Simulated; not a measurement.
Reactions of CH₄ClFGeO (`[OH][GeH]([F])[CH2]Cl`).

Program: an electronic-structure code. Geometries: PBE0-D4/def2-TZVP. ΔE: electronic, gas phase. CBS: MP2 limit from def2 TZ/QZ plus the TZ coupled-cluster correction, frozen cores. This one scheme is used for every species. DFT in def2-TZVPP. B3LYP here is the variant with VWN-RPA as its local correlation; programs differ in this. For Ge outer-core shells are correlated without core-valence functions, which leaves a few kJ/mol of doubt a bond. Scalar relativity is left out up to krypton. One conformer a species, not always the lowest.

| reaction | B3LYP-D4 (kJ/mol) | MP2/CBS(def2) (kJ/mol) | CCSD(T)/CBS(def2) (kJ/mol) |
| --- | --- | --- | --- |
| `[OH][GeH]([F])[CH2]Cl` + `[SiH3][SiH2]S` → `[F][GeH2][CH2]Cl` + `O[SiH]([SiH3])S` | -47 | -46 | -45 |
| `[OH][GeH]([F])[CH2]Cl` + `C#C` → `[OH][GeH2][F]` + `C#CCCl` | 11 | 19 | 21 |
| `[OH][GeH]([F])[CH2]Cl` + H₂S → `[OH][GeH]([F])[SH]` + `CCl` | -71 | -68 | -66 |
| `[OH][GeH]([F])[CH2]Cl` → `FCCl` + `[OH][GeH]` | 220 | 268 | 248 |
| `[OH][GeH]([F])[CH2]Cl` + NH₃ → `[NH2][GeH]([OH])[F]` + `CCl` | -41 | -40 | -39 |
| `[OH][GeH]([F])[CH2]Cl` → `[CH3][Ge]([OH])([F])[Cl]` | -174 | -178 | -173 |
| `[OH][GeH]([F])[CH2]Cl` + `FC1([SiH3])O[SiH2]1` → `[OH][GeH]([F])[SiH3]` + `FC1(CCl)O[SiH2]1` | -21 | -13 | -17 |
| `[OH][GeH]([F])[CH2]Cl` + `CC(F)S[SiH3]` → `[OH][GeH]([F])[S][SiH3]` + `CC(F)CCl` | -98 | -101 | -99 |
| `[OH][GeH]([F])[CH2]Cl` + NH₃ → `[NH2][GeH]([OH])[CH2]Cl` + H–F | 60 | 47 | 50 |
| `[OH][GeH]([F])[CH2]Cl` + CH₃OH → `C[O][GeH]([OH])[F]` + `CCl` | -67 | -64 | -63 |

Largest T1 diagnostic: 0.016, for `[OH][GeH]`.

Wall-clock times of runs on species here (2 to 12 atoms): PBE0-D4/def2-TZVPP single point (25 runs), 0.15 to 12 s each on 2 to 4 threads; PBE0-D4/def2-TZVP vibrational analysis (16 runs), 1.2 s to 2.5 min each on 2 to 4 threads, plus one NVIDIA H100 GPU for one of the runs. They ran on various AMD EPYC, Arm Neoverse and Intel Xeon processors (where recorded). Some hosts and some GPUs were shared, so the times are rough. The program was a development build.
